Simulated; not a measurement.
Species: Th V. Configuration: [Rn] (the NIST ground configuration). All-electron calculation, Dirac Kohn-Sham, BLYP, spin-unpolarised, spherical densities, point nucleus. Program: a radial shooting solver on a logarithmic mesh with Libxc functionals.

Radial electron density D(r) = 4 pi r^2 rho(r):

```
   r/bohr * D(r) (the largest magnitude, 173, reaches the edge; | marks zero)
 0.001806 |             *
 0.002086 |               *
 0.002428 |                  *
 0.002804 |                     *
 0.003265 |                         *
  0.00377 |                            *
 0.004354 |                                *
 0.005069 |                                   *
 0.005854 |                                      *
 0.006761 |                                         *
 0.007871 |                                          *
  0.00909 |                                           *
  0.01058 |                                           *
  0.01222 |                                         *
  0.01411 |                                        *
  0.01643 |                                      *
  0.01898 |                                      *
  0.02209 |                                       *
  0.02551 |                                          *
  0.02946 |                                              *
   0.0343 |                                                  *
  0.03961 |                                                      *
  0.04575 |                                                      *
  0.05326 |                                                   *
  0.06151 |                                               *
   0.0716 |                                            *
  0.08269 |                                            *
   0.0955 |                                               *
   0.1112 |                                                   *
   0.1284 |                                                    *
   0.1483 |                                               *
   0.1726 |                                      *
   0.1994 |                                *
   0.2321 |                                *
    0.268 |                                   *
   0.3096 |                                     *
   0.3604 |                                 *
   0.4162 |                         *
   0.4845 |                 *
   0.5595 |             *
   0.6462 |           *
   0.7523 |          *
   0.8688 |        *
    1.003 |     *
    1.168 |    *
    1.349 |  *
     1.57 |  *
    1.814 | *
    2.095 |*
    2.438 |*
    2.816 *
    3.252 *
    3.786 *
    4.373 *
     5.09 *
    5.879 *
```

D(r) has 4 maxima, at r = 0.00916, 0.0436, 0.121, 0.302 bohr, and minima at 0.0187, 0.0769, 0.216 bohr, inside which lie 2.07, 10.96, 30.14 electrons.

The calculation behind this needed 0.21 s of wall time on one thread (processor not recorded).
